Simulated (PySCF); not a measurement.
**Spinor energies of Cf⁹⁴⁺ (californium, charge +94)**

Start: [He] 2s2. Calculated with PySCF 2.14 in an even-tempered Gaussian basis (16 s from 25 bohr⁻², ratio 2.6; 14 p from 33 bohr⁻², ratio 2.6; 7 d from 33 bohr⁻², ratio 2.8; 4 f from 620 bohr⁻², ratio 2.8): generalised Hartree-Fock with the X2C-1e Hamiltonian and a Gaussian nucleus; spin-orbit coupling (SO) screened by Boettger's factors.

```csv
spinor shell,electrons,"ε, screened SO (eV)",weight of nominal j (screened SO),"rms radius, screened SO (bohr)"
1s1/2,2,-149681.6,1.000,0.0137
2s1/2,2,-38006.7,1.000,0.0541
```

```csv
quantity,screened SO
E (hartree),-14004.18178
M_J,0
⟨J²⟩,0.000
⟨L²⟩,0.000
⟨S²⟩,0.000
```

Breit and QED terms are absent; they matter most for the inner s and p1/2 levels.

Densities and radii are taken from the X2C orbitals without a picture-change correction, which distorts them close to the nucleus.
